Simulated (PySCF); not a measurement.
Magnetic susceptibility: `C(/C=C)=C\CCC=C`, C₈H₁₂

Geometry (Å), atoms numbered from 1 in this order:
```xyz
20

C    -3.4029   -2.0593    0.2716
C    -2.7125   -0.9365    0.1021
C    -1.3864   -0.8827   -0.4687
C    -0.7115    0.2502   -0.6576
C     0.6598    0.3457   -1.2365
C     1.6466    0.9893   -0.2463
C     1.8793    0.1028    0.9346
C     3.0581   -0.3758    1.2839
H    -3.0022   -3.0169   -0.0178
H    -4.3900   -2.0636    0.7008
H    -3.1402    0.0128    0.3994
H    -0.9445   -1.8302   -0.7502
H    -1.1606    1.1938   -0.3706
H     1.0225   -0.6451   -1.5173
H     0.6240    0.9653   -2.1381
H     2.5930    1.1884   -0.7525
H     1.2313    1.9433    0.0919
H     0.9920   -0.1516    1.5002
H     3.9525   -0.1370    0.7308
H     3.1865   -1.0197    2.1372
```

Computed, not measured: GIAO HF/pcSseg-1 magnetisability, rotational g tensor and spin-rotation constants, non-relativistic, gas phase (PySCF). Geometry: GFN2-xTB.

Task: What are the magnetisability and the molar susceptibility?

Result: Isotropic -1262 × 10⁻³⁰ J/T², or -76.0 × 10⁻⁶ cm³/mol; principal values -1472, -1209, -1105 × 10⁻³⁰ J/T², anisotropy 328 × 10⁻³⁰ J/T² (root of half the summed squared differences of the principal values). The susceptibility is in cgs units.

Task: Split it along the inertial axes a, b, c into diamagnetic and paramagnetic parts about the centre of mass, with the quadrupole moment.

Result: 
| axis | χ (10⁻⁶ cm³/mol) | diamagnetic (10⁻⁶ cm³/mol) | paramagnetic (10⁻⁶ cm³/mol) | summed x² of all electrons (Å²) | quadrupole Θ (D Å) |
| --- | --- | --- | --- | --- | --- |
| a | -76.0 | -420.0 | 343.9 | 342.2 | -0.51 |
| b | -79.9 | -1566.0 | 1486.1 | 72.1 | -0.62 |
| c | -72.1 | -1757.6 | 1685.5 | 26.9 | +1.14 |

Anisotropies 2χaa − χbb − χcc = 0.0 and 2χbb − χaa − χcc = -11.6 × 10⁻⁶ cm³/mol. Θ is traceless in Buckingham's convention.

Task: And the rotational g tensor?

Result: 
```csv
axis,rotational constant (GHz),g,nuclear part,electronic part
a,4.1656,-0.0284,0.6446,-0.6731
b,0.8412,-0.0042,0.5831,-0.5873
c,0.7431,-0.0068,0.5817,-0.5884
```
Asymmetric top; isotopes 12C, 1H; no vibrational averaging.

Timing: the PySCF run behind this (20 atoms in its input) took 19 s of wall time on one thread of Arm Neoverse V1, with a peak memory of 0.94 GiB. The host was shared, so the time is rough.
